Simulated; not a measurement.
C₂H₄N (SMILES [CH-]1CN1), charge -1, singlet, geometry from GFN2-xTB (a gas-phase anion, which may not be bound at this level); BCCD(T)/STO-3G.

The program was given this input:
Input:
```yaml
crystal:
  periodic: [false, false, false]
  atoms:
    - {symbol: C, position_ang: [-0.16079522, -0.43123962, 0.82496890]}
    - {symbol: N, position_ang: [-0.04690199, 0.84606507, 0.03823031]}
    - {symbol: C, position_ang: [-0.06119334, -0.43157791, -0.65959021]}
    - {symbol: H, position_ang: [0.89857707, 1.26186457, 0.00389369]}
    - {symbol: H, position_ang: [-0.96343833, -0.59326471, -1.26661453]}
    - {symbol: H, position_ang: [0.87775281, -0.71036885, 1.24431280]}
    - {symbol: H, position_ang: [0.84735364, -0.70378134, -1.24147629]}
basis:
  gaussian:
    orbitals: STO-3G
total_charge: -1
magnetization: {spin_polarized: false}
correlation: {method: bccd_t}
```

What does the program print? Leave out banner, timings and long lists.


```
Functional definition: HF
264 factors; integrals over basis functions are off by at most 2.9e-5 eV
mean field evaluation 1: about -3551.1906 eV, gradient 1.9e1 eV
mean field evaluation 2: about -3551.3690 eV, gradient 1.9e1 eV
mean field evaluation 4: about -3552.7729 eV, gradient 1.6e0 eV
mean field evaluation 8: about -3552.7918 eV, gradient 2.8e-2 eV
mean field evaluation 16: about -3552.6179 eV, gradient 3.0e-1 eV
mean field -3552.79175430 eV, -130.5626888018 hartree, gradient 7.6e-7 eV, S^2 0.000000; 0 other end points of the search recorded, 0 dependent functions left out
3 core orbitals not correlated
reference -3552.79175430 eV, -130.5626888018 hartree; 9, 9 occupied and 7, 7 virtual orbitals, 264 factors
second order -3.83690641 eV of doubles, -0.00000000 eV of singles
cycle   1  -4.62600168 eV  change   -7.9e-1 eV  update   6.7e-2
cycle   2  -4.96731432 eV  change   -3.4e-1 eV  update   2.5e-2
cycle   3  -4.99717605 eV  change   -3.0e-2 eV  update   6.5e-3
cycle   4  -4.99856385 eV  change   -1.4e-3 eV  update   2.5e-3
cycle   5  -4.99749970 eV  change    1.1e-3 eV  update   6.9e-4
cycle   6  -4.99712965 eV  change    3.7e-4 eV  update   2.2e-4
cycle   7  -4.99705076 eV  change    7.9e-5 eV  update   7.8e-5
cycle   8  -4.99707929 eV  change   -2.9e-5 eV  update   1.8e-5
cycle   9  -4.99707448 eV  change    4.8e-6 eV  update   5.8e-6
perturbative correction -0.06308723 eV, -0.0023184128 hartree
Total energy: -3557.85191601 eV, -130.7486463147 hartree
```
